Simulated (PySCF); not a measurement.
## A series of derivatives of C1C[CH2][AlH][CH2]1

Parent skeleton `[CH2:1]1[CH2:2][CH2:3][AlH:4][CH2:5]1`; one hydrogen on atom 4 is replaced by X. Hydrogens on one atom are averaged.

Calculated, not measured (PySCF 2.14.0 with density-fitted response routines): PBE0-D3(BJ)/def2-SVP geometry, shielding tensors at PBE0/pcSseg-1 (GIAO). No relativistic terms, averaged over atoms made equivalent by symmetry, fast rotation or ring inversion, isolated molecule, one conformer.

Referencing at the same level of theory: ¹³C, ¹H vs TMS; ²⁷Al against AlH4-.

Parent (X = H): C1/C2 30.2, C3/C5 12.3, Al4 251.6, H(C1)/H(C2) 1.64, H(C3)/H(C5) 0.25 ppm. Effects are Δδ = δ(X) − δ(H), positive for deshielding.

Question: Order these by the shift of C3/C5, most shielded first.
A. X = N(SiH3)2
B. X = isopropenyl
C. X = nPr

Answer: A (-7.4 ppm), B (-4.4 ppm), C (-1.7 ppm).

Cost: 4 timed runs behind this (PBE0/pcSseg-1 NMR shielding; inputs of 14 to 23 atoms) took 8.6 to 86 s of wall time each, on one thread of Arm Neoverse N1 or Arm Neoverse V1 (where recorded). Some hosts were shared with other jobs.
